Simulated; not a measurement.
The numbers below are computed, except where a source is named.
The berkelium ion Bk+, configuration [Rn] 5f9 7s1.

Code: a radial shooting solver on a logarithmic mesh with Libxc functionals. Model: scalar-relativistic Kohn-Sham, Slater X-alpha with alpha = 0.97, spin-polarised, spherical densities, point nucleus; open shells are filled with parallel spins first (spin-orbit coupling, left out, can overturn this in heavy ions).

Energy parts (hartree):
part                   energy
total             -32279.1243
kinetic            38984.7423
electron-nucleus  -82484.6981
Hartree            11945.3823
exchange            -724.5507

Orbitals (lengths in bohr, moments of r in powers of bohr):
orbital  occ.  eigenvalue (hartree)   <1/r>
1s up       1             -4880.557   136.3
1s down     1             -4880.556   136.3
2s up       1             -934.6838   32.16
2s down     1             -934.6818   32.16
2p up       3             -760.9398   25.93
2p down     3             -760.9379   25.93
3s up       1             -241.0500   11.79
3s down     1             -241.0150   11.79
3p up       3             -193.3975   10.06
3p down     3             -193.3611   10.06
3d up       5             -155.7204   9.277
3d down     5             -155.6910   9.277
4s up       1             -63.87744   5.171
4s down     1             -63.85172   5.170
4p up       3             -48.30791   4.477
4p down     3             -48.28370   4.477
4d up       5             -33.91888   4.047
4d down     5             -33.89202   4.048
4f up       7             -19.08793   3.714
4f down     7             -19.05063   3.715
5s up       1             -14.87149   2.377
5s down     1             -14.75135   2.385
5p up       3              -9.92116   2.030
5p down     3              -9.77163   2.038
5d up       5              -5.05681   1.703
5d down     5              -4.88347   1.710
6s up       1              -2.47391   1.018
6s down     1              -2.31226   1.006
6p up       3              -1.29129  0.7939
6p down     3              -1.16503  0.7789
5f up       7              -0.62132   1.158
5f down     2              -0.44879   1.140
7s up       1              -0.41644  0.3692
7s down     0              -0.31152  0.3681

The highest occupied level is 7s up at -11.332 eV. Summed over all electrons, <r^2> = 64.40 bohr^2, which gives a Langevin (diamagnetic) susceptibility term of -51 x 10^-6 cm^3/mol. For comparison, the ionisation energy in NIST's Atomic Spectra Database is 11.9 eV (semi-empirical). In exact Kohn-Sham theory the highest level is minus the ionisation energy, but local and semilocal functionals leave it too shallow, through self-interaction and a potential that decays too fast; potentials with the right tail come closer. Spin moment in Bohr magnetons: 6. The density falls to 0.001 e/bohr^3 at r = 4.29 bohr.

Timing: the calculation behind this took 0.5 s of wall time on one thread (processor not recorded).
